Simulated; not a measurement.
**Nudged elastic band run: ClF$_{2}$GeH$_{3}$**

Input file:

```yaml
crystal:
  periodic: [false, false, false]
  atoms:
    - { symbol: Ge, position_ang: [0.317081, -0.199928, 0.024767] }
    - { symbol: H, position_ang: [0.877106, -0.464096, 1.43171] }
    - { symbol: F, position_ang: [1.645958, 0.347848, -0.995259] }
    - { symbol: F, position_ang: [-0.725492, 1.247441, 0.147512] }
    - { symbol: H, position_ang: [-0.478854, -1.25514, -0.759891] }
    - { symbol: Cl, position_ang: [-2.775441, -0.246905, 1.924933] }
    - { symbol: H, position_ang: [-2.169157, 0.687582, 1.228228] }
basis:
  gaussian: { orbitals: def2-SVPD }
hamiltonian:
  xc: pbe
  dispersion: d4
neb:
  order_check: false
  images: 9
  f_tol: 0.05
  max_iterations: 60
  final_atoms:
    - { symbol: Ge, position_ang: [-0.70094192, 0.39905988, -0.36565473] }
    - { symbol: H, position_ang: [0.5386635, -1.10550249, 2.21403165] }
    - { symbol: F, position_ang: [0.8525117, 0.96339339, 0.21736857] }
    - { symbol: F, position_ang: [-0.94463165, 1.23798412, -1.88566719] }
    - { symbol: H, position_ang: [-0.67721036, -1.116718, -0.5947845] }
    - { symbol: Cl, position_ang: [-2.2135868, 1.07849872, 1.00046241] }
    - { symbol: H, position_ang: [-0.16360346, -1.33991362, 2.4162438] }
  initial_path:
    images:
      - { positions_ang: [[0.317081, -0.199928, 0.024767], [0.877106, -0.464096, 1.43171], [1.645958, 0.347848, -0.995259], [-0.725492, 1.247441, 0.147512], [-0.478854, -1.25514, -0.759891], [-2.775441, -0.246905, 1.924933], [-2.169157, 0.687582, 1.228228]] }
      - { positions_ang: [[0.24323068, -0.14762384, 0.00992329], [0.7349163, -0.39976312, 1.51074863], [1.60815222, 0.3129574, -0.95207508], [-0.76640717, 1.28956468, 0.04562822], [-0.54526825, -1.23683679, -0.7313314], [-2.68756964, -0.21637863, 1.7407393], [-1.89585314, 0.5148823, 1.37836703]] }
      - { positions_ang: [[0.16938036, -0.09531968, -0.00492041], [0.5927266, -0.33543025, 1.58978726], [1.57034645, 0.2780668, -0.90889116], [-0.80732234, 1.33168836, -0.05625556], [-0.6116825, -1.21853358, -0.70277179], [-2.59969829, -0.18585225, 1.5565456], [-1.62254928, 0.34218259, 1.52850607]] }
      - { positions_ang: [[0.09553003, -0.04301552, -0.01976412], [0.4505369, -0.27109737, 1.66882588], [1.53254067, 0.2431762, -0.86570724], [-0.84823752, 1.37381204, -0.15813933], [-0.67809674, -1.20023036, -0.67421219], [-2.51182693, -0.15532588, 1.3723519], [-1.34924542, 0.16948289, 1.6786451]] }
      - { positions_ang: [[0.02167971, 0.00928865, -0.03460783], [0.3083472, -0.20676449, 1.74786451], [1.49473489, 0.2082856, -0.82252332], [-0.88915269, 1.41593572, -0.26002311], [-0.74451099, -1.18192715, -0.64565258], [-2.42395557, -0.12479951, 1.18815819], [-1.07594155, -0.00321681, 1.82878413]] }
      - { positions_ang: [[-0.05217061, 0.06159281, -0.04945153], [0.1661575, -0.14243161, 1.82690314], [1.45692911, 0.173395, -0.7793394], [-0.93006786, 1.4580594, -0.36190689], [-0.81092524, -1.16362394, -0.61709298], [-2.33608422, -0.09427313, 1.00396449], [-0.80263769, -0.17591652, 1.97892317]] }
      - { positions_ang: [[-0.18192487, 0.12908622, -0.11269217], [0.2406587, -0.33504579, 1.90432884], [1.33604563, 0.33139468, -0.57999781], [-0.93298062, 1.41404434, -0.66665895], [-0.78418227, -1.15424275, -0.61263128], [-2.31158473, 0.14028124, 1.00326408], [-0.67483085, -0.40871594, 2.06638729]] }
      - { positions_ang: [[-0.31167913, 0.19657964, -0.17593281], [0.3151599, -0.52765996, 1.98175454], [1.21516215, 0.48939435, -0.38065622], [-0.93589337, 1.37002929, -0.97141101], [-0.75743929, -1.14486156, -0.60816958], [-2.28708525, 0.37483561, 1.00256366], [-0.547024, -0.64151536, 2.15385142]] }
      - { positions_ang: [[-0.4414334, 0.26407305, -0.23917345], [0.3896611, -0.72027414, 2.05918025], [1.09427866, 0.64739403, -0.18131462], [-0.93880613, 1.32601423, -1.27616307], [-0.73069631, -1.13548037, -0.60370789], [-2.26258577, 0.60938998, 1.00186324], [-0.41921715, -0.87431478, 2.24131554]] }
      - { positions_ang: [[-0.57118766, 0.33156647, -0.30241409], [0.4641623, -0.91288831, 2.13660595], [0.97339518, 0.80539371, 0.01802697], [-0.94171889, 1.28199918, -1.58091513], [-0.70395334, -1.12609918, -0.59924619], [-2.23808629, 0.84394435, 1.00116283], [-0.29141031, -1.1071142, 2.32877967]] }
      - { positions_ang: [[-0.70094192, 0.39905988, -0.36565473], [0.5386635, -1.10550249, 2.21403165], [0.8525117, 0.96339339, 0.21736857], [-0.94463165, 1.23798412, -1.88566719], [-0.67721036, -1.116718, -0.5947845], [-2.2135868, 1.07849872, 1.00046241], [-0.16360346, -1.33991362, 2.4162438]] }
```

Command:

```bash
$ dft run input.yaml --threads 4 --pin off --max-ram 5120MiB --backend cpu --events-out ev --progress --plain --runs-dir out
```

Output, in part (warnings, iteration lines, the closing report on the highest movable image, with atoms numbered from 0):

```
NEB end point (image 0): max|allowed force component| = 2.178e-2 eV/Å (the criterion of neb.relax_end_points is 1.000e-2)
NEB end point (image 10): max|allowed force component| = 4.822e-3 eV/Å (the criterion of neb.relax_end_points is 1.000e-2)
NEB iter   1: max|band force component| = 8.900e0 eV/Å  barrier→ = 3.2973 eV  barrier← = 3.5367 eV  Δτ_max = 0.2000 Å  (301 SCF iters)
NEB iter   2: max|band force component| = 3.637e0 eV/Å  barrier→ = 1.8665 eV  barrier← = 2.1059 eV  Δτ_max = 0.2000 Å  (317 SCF iters)
NEB iter   3: max|band force component| = 1.843e0 eV/Å  barrier→ = 1.5398 eV  barrier← = 1.7792 eV  Δτ_max = 0.2000 Å  (306 SCF iters)
NEB iter   4: max|band force component| = 1.037e1 eV/Å  barrier→ = 2.0781 eV  barrier← = 2.3175 eV  Δτ_max = 0.1004 Å  (287 SCF iters)
NEB iter   5: max|band force component| = 5.369e0 eV/Å  barrier→ = 1.4730 eV  barrier← = 1.7125 eV  Δτ_max = 0.2000 Å  (267 SCF iters)
NEB iter   6: max|band force component| = 1.820e0 eV/Å  barrier→ = 1.5083 eV  barrier← = 1.7477 eV  Δτ_max = 0.2000 Å  (288 SCF iters)
NEB iter   7: max|band force component| = 1.650e0 eV/Å  barrier→ = 1.2646 eV  barrier← = 1.5040 eV  Δτ_max = 0.1919 Å  (276 SCF iters)
NEB iter   8: max|band force component| = 9.430e-1 eV/Å  barrier→ = 1.2054 eV  barrier← = 1.4448 eV  Δτ_max = 0.1881 Å  (274 SCF iters)
NEB iter   9: max|band force component| = 8.180e-1 eV/Å  barrier→ = 1.2095 eV  barrier← = 1.4489 eV  CI = image 5  Δτ_max = 0.2000 Å  (273 SCF iters)
NEB iter  10: max|band force component| = 5.476e0 eV/Å  barrier→ = 1.5123 eV  barrier← = 1.7517 eV  CI = image 5  Δτ_max = 0.0984 Å  (290 SCF iters)
NEB iter  11: max|band force component| = 6.946e-1 eV/Å  barrier→ = 1.5007 eV  barrier← = 1.7401 eV  CI = image 5  Δτ_max = 0.1455 Å  (265 SCF iters)
NEB iter  12: max|band force component| = 3.540e-1 eV/Å  barrier→ = 1.4985 eV  barrier← = 1.7379 eV  CI = image 5  Δτ_max = 0.1045 Å  (267 SCF iters)
NEB iter  13: max|band force component| = 1.338e0 eV/Å  barrier→ = 1.4972 eV  barrier← = 1.7367 eV  CI = image 5  Δτ_max = 0.0513 Å  (265 SCF iters)
NEB iter  14: max|band force component| = 4.285e-1 eV/Å  barrier→ = 1.4969 eV  barrier← = 1.7363 eV  CI = image 5  Δτ_max = 0.1082 Å  (270 SCF iters)
NEB iter  15: max|band force component| = 2.995e-1 eV/Å  barrier→ = 1.4968 eV  barrier← = 1.7362 eV  CI = image 5  Δτ_max = 0.0734 Å  (266 SCF iters)
NEB iter  16: max|band force component| = 3.934e-2 eV/Å  barrier→ = 1.4968 eV  barrier← = 1.7362 eV  CI = image 5  Δτ_max = 0.0000 Å  (522 SCF iters)
Total energy: -74490.58698088 eV, -2737.4785800142 hartree
Atom 0 at    -0.334867     0.013360    -0.063958 Å, force    -0.002353    -0.003968     0.001999 eV/Å
Atom 1 at     0.220549    -0.144673     1.628538 Å, force    -0.005936     0.000264    -0.002348 eV/Å
Atom 2 at     1.416813     0.172594    -0.340918 Å, force    -0.000861    -0.000487     0.000524 eV/Å
Atom 3 at    -0.819013     1.602948    -0.604873 Å, force    -0.000498    -0.002270     0.001025 eV/Å
Atom 4 at    -0.713989    -1.257823    -0.832429 Å, force     0.001288     0.004900     0.001274 eV/Å
Atom 5 at    -2.365354    -0.111150     1.397081 Å, force     0.000926     0.000583    -0.003176 eV/Å
Atom 6 at    -0.712939    -0.158453     1.818560 Å, force     0.007433     0.000978     0.000703 eV/Å
Dipole moment:     0.057559    -0.429725     0.072167 e Å
```

The run converged. A vibrational analysis at the climbing image gives one clearly imaginary mode, 869i cm⁻¹: a first-order saddle point. The orbitals stay closed-shell, which can raise the energy where a bond breaks towards radicals; this wasn't checked here.

Final band (atoms are numbered from 1 in the order of the input):

```csv
image,path coordinate (Å),energy (eV),Ge1–H2 (Å),Cl6–H7 (Å),Ge1–Cl6 (Å)
0,0.00,0.00,1.54,1.31,3.63
1,0.77,0.06,1.54,1.30,3.47
2,1.55,0.12,1.54,1.30,3.45
3,2.32,0.18,1.54,1.30,3.40
4,3.10,0.47,1.57,1.33,3.00
5,3.87,1.50,1.79,1.71,2.50
6,4.82,0.48,2.45,2.28,2.21
7,5.78,-0.09,3.16,2.68,2.16
8,6.73,-0.21,3.61,3.49,2.15
9,7.68,-0.22,3.46,3.61,2.15
10,8.64,-0.24,3.23,3.47,2.15
```

Run time: 2.2 min on 4 threads of Intel(R) Xeon(R) Platinum 8488C (Sapphire Rapids) (shared host), peak memory 0.22 GiB.
